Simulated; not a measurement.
`C#CBF` + `OC(F)(F)F` → `FBOC(F)(F)F` + `C#C` at 700 K and 1 bar (ligand exchange at a B–C bond).

Program: an electronic-structure code. Geometries: PBE0-D4/def2-TZVP. ΔE: electronic, gas phase. CCSD(T)/CBS is the MP2 limit (def2-TZVPP, def2-QZVPP) plus CCSD(T) − MP2 in def2-TZVPP, frozen cores. This one scheme is used for every species. Each species was taken in one conformer, which may not be the lowest.

```tsv
species	CCSD(T)/CBS energy (Eh)	H − E (kJ/mol)	S (J/(mol·K))
`C#CBF`	-201.88373	137.5	349.3
`OC(F)(F)F`	-413.21409	127.1	364.8
`FBOC(F)(F)F`	-537.90160	163.1	444.4
`C#C`	-77.22717	102.1	244.4
```

H − E and S are ideal-gas, rigid-rotor, harmonic terms from PBE0-D4/def2-TZVP, for one conformer and one mirror image of each species. 1 Eh = 2625.50 kJ/mol, R = 8.31446 J/(mol·K).

Q: By hand: ΔE, ΔH, ΔS and ΔG.

A: ΔE = (-537.90160) + (-77.22717) − (-201.88373) − (-413.21409) = -0.03095 Eh = -81.3 kJ/mol. Δ(H − E) = 163.1 + 102.1 − 137.5 − 127.1 = 0.6, so ΔH = -80.7 kJ/mol. ΔS = 444.4 + 244.4 − 349.3 − 364.8 = -25.3 J/(mol·K). ΔG = -80.7 − 700 × (-25.3)/1000 = -63.0 kJ/mol.

Q: By hand: the equilibrium constant, and the temperature at which ΔG would vanish if ΔH and ΔS stayed fixed.

A: log₁₀ K = −ΔG/(RT ln 10) = 4.7. ΔG = 0 at ΔH/ΔS = 3190 K, far beyond where these terms or the molecules hold.

ΔH outweighs TΔS. A doubt of 5 kJ/mol in ΔE shifts log₁₀ K by 0.4 here. Other conformers and mirror images would add mixing entropy, several J/(mol·K) or more a flexible species. These are equilibria of isolated gas molecules and say nothing of rates. Largest T1 diagnostic: 0.015 (customary marks: 0.02 for closed shells, 0.045 for open ones).

Wall times of runs on species here (4 to 8 atoms): PBE0-D4/def2-TZVPP single point (4 runs), 0.4 to 1.6 s each; MP2/def2-QZVPP single point (3 runs), 6.5 to 12 s each; PBE0-D4/def2-TZVP relaxation (4 runs), 2.4 to 16 s each; PBE0-D4/def2-TZVP vibrational analysis (4 runs), 6 to 83 s each. They ran on 2 to 4 threads of Intel Xeon Platinum 8488C (where recorded). Some hosts were shared, and the program was a development build.
